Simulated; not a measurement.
Md98+, 3 electrons, occupied as [He] 2s1.

All-electron calculation, Dirac Kohn-Sham, relativistic LDA (MacDonald-Vosko exchange, VWN5 correlation), spin-unpolarised, spherical densities, finite nucleus; Fermi nuclear charge, rms radius 5.89 fm (estimated from 0.836 A^(1/3) + 0.57 fm). Program: a radial shooting solver on a logarithmic mesh with Libxc functionals.

Energy parts (hartree):
total: -13525.4235
kinetic: 19716.9196
electron-nucleus: -33437.5875
Hartree: 231.3182
exchange-correlation: -36.0738

Orbitals (lengths in bohr, moments of r in powers of bohr; <r^-3> diverges for s and p1/2; r(90%) holds 90 % of the orbital's charge):
orbital  occ.  eigenvalue (hartree)  <r^-3>  r(90%)  <1/r>      <r^2>
1s1/2       2             -5887.994       -  0.0221  146.0  0.0001992
2s1/2       1             -1515.660       -  0.0748  39.43   0.002689

The highest occupied level is 2s1/2 at -41243 eV. Summed over all electrons, <r^2> = 0.003087 bohr^2, which gives a Langevin (diamagnetic) susceptibility term of -0.00245 x 10^-6 cm^3/mol. For comparison, the ionisation energy in NIST's Atomic Spectra Database is 41548 eV (theoretical). In exact Kohn-Sham theory the highest level is minus the ionisation energy, but local and semilocal functionals leave it too shallow, through self-interaction and a potential that decays too fast; potentials with the right tail come closer. The electron density at the nucleus is 1.12e+07 e/bohr^3. The density falls to 0.001 e/bohr^3 at r = 0.20 bohr.

Beside tabulated values, note that spin-unpolarised runs miss the spin-polarisation part of the exchange energy of open shells.

Time and hardware: the run behind this took 0.01 s of wall time on one thread (processor not recorded).
